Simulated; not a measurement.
`[SiH3]C[SiH]1CO1` + `[SiH3][GaH][SH]` → `[SiH3][S][GaH][SiH3]` + `C[SiH]1CO1`  (ligand exchange at the Si–C bond)

Calculated with an electronic-structure code (gas phase, PBE0-D4/def2-TZVP geometries, no zero-point term in ΔE). CCSD(T)/CBS adds triple-zeta CCSD(T) − MP2 to the extrapolated MP2 energy (def2 sets, frozen cores). DFT in def2-TZVPP. For Ga outer-core shells are correlated without core-valence functions, which leaves a few kJ/mol of doubt a bond. Scalar relativity is left out up to krypton. Each species was taken in one conformer, which may not be the lowest.

```json
{"level": "ωB97X-V", "ΔE (kJ/mol)": "-55.0"}
{"level": "ωB97M-V", "ΔE (kJ/mol)": "-54.4"}
{"level": "r2SCAN", "ΔE (kJ/mol)": "-57.4"}
{"level": "HF/def2-QZVPP", "ΔE (kJ/mol)": "-59.0"}
```

(1) What does CCSD(T)/CBS give? (Best estimate.)

Largest T1 diagnostic among the species: 0.014.

Answers

(1) The calculation gave: -57.4 kJ/mol. The listed levels differ from it by 2.4, 3.0, 0.0, -1.6 kJ/mol.

CCSD(T)/CBS has its own doubt, a few kJ/mol and more with outer-core shells, so smaller differences from it don't rank the levels.

Wall-clock times of runs on species here (8 to 13 atoms): PBE0-D4/def2-TZVPP single point (4 runs), 3.1 to 4.1 s each; PBE0-D4/def2-TZVP vibrational analysis (3 runs), 2.3 to 2.5 min each. They ran on 2 to 4 threads of various Arm Neoverse and Intel Xeon processors. The hosts were shared with other jobs. The program was a development build.
